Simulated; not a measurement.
Polarisability of the thallium ion Tl3+, [Xe] 4f14 5d10, at imaginary frequency. All-electron calculation, scalar-relativistic Kohn-Sham, LDA (Slater exchange, VWN5 correlation), spin-unpolarised, spherical densities, finite nucleus; Fermi nuclear charge, rms radius 5.4759 fm. Program: a radial shooting solver on a logarithmic mesh with Libxc functionals. Response by self-consistent Sternheimer equations with the Hartree and adiabatic LDA kernel, the relativistic mass of each level held fixed and spin-orbit coupling left out.

| w (hartree) | alpha1(iw) (bohr^3) | alpha2(iw) (bohr^5) |
|---|---|---|
| 0.00266 | 5.377 | 21.23 |
| 0.0143 | 5.376 | 21.21 |
| 0.0360 | 5.372 | 21.11 |
| 0.0697 | 5.357 | 20.78 |
| 0.118 | 5.321 | 20.03 |
| 0.186 | 5.240 | 18.63 |
| 0.280 | 5.082 | 16.53 |
| 0.413 | 4.797 | 14.03 |
| 0.605 | 4.333 | 11.56 |
| 0.892 | 3.663 | 9.282 |
| 1.35 | 2.808 | 7.080 |
| 2.12 | 1.859 | 4.819 |
| 3.59 | 0.9885 | 2.652 |
| 6.94 | 0.3879 | 1.008 |
| 17.5 | 0.09691 | 0.1993 |

Static values: alpha1 = 5.377 bohr^3 (0.7968 angstrom^3; uncoupled 8.716), alpha2 = 21.23 bohr^5, alpha3 = 80.61 bohr^7. C6 = 31.64, C8 = 459.6, triple-dipole C9 = 118.5 atomic units. One-pole (London) frequency 4 C6 / (3 alpha1^2) = 1.459 hartree, against 1.639 for minus the highest occupied eigenvalue.

The calculation behind this needed 0.61 s (wall time) on one thread (processor not recorded).
